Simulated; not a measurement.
Values are calculated unless marked as measured or tabulated.
Species: Yb+. Configuration: [Xe] 4f14 6s1 (the NIST ground configuration). Code: a radial shooting solver on a logarithmic mesh with Libxc functionals. Model: Dirac Kohn-Sham, PBE, spin-unpolarised, spherical densities, point nucleus.

Spin-orbit splittings of the eigenvalues, e(l+1/2) - e(l-1/2), with zeta = 2 splitting/(2l+1) and mean radii in bohr:

\begin{tabular}{lrrrrr}
shell & occ. & splitting (eV) & zeta (eV) & <r> j=l-1/2 & <r> j=l+1/2 \\ \hline
2p & 6 & 1047 & 698.1 & 0.06872 & 0.07622 \\
3p & 6 & 222.3 & 148.2 & 0.2061 & 0.2201 \\
3d & 10 & 48.55 & 19.42 & 0.1935 & 0.1978 \\
4p & 6 & 50.30 & 33.53 & 0.4956 & 0.5280 \\
4d & 10 & 9.155 & 3.662 & 0.5535 & 0.5650 \\
4f & 14 & 1.317 & 0.3764 & 0.7742 & 0.7973 \\
5p & 6 & 6.094 & 4.063 & 1.367 & 1.484 \\
\end{tabular}

Run time: the calculation behind this needed 0.23 s of wall time on one thread (processor not recorded).
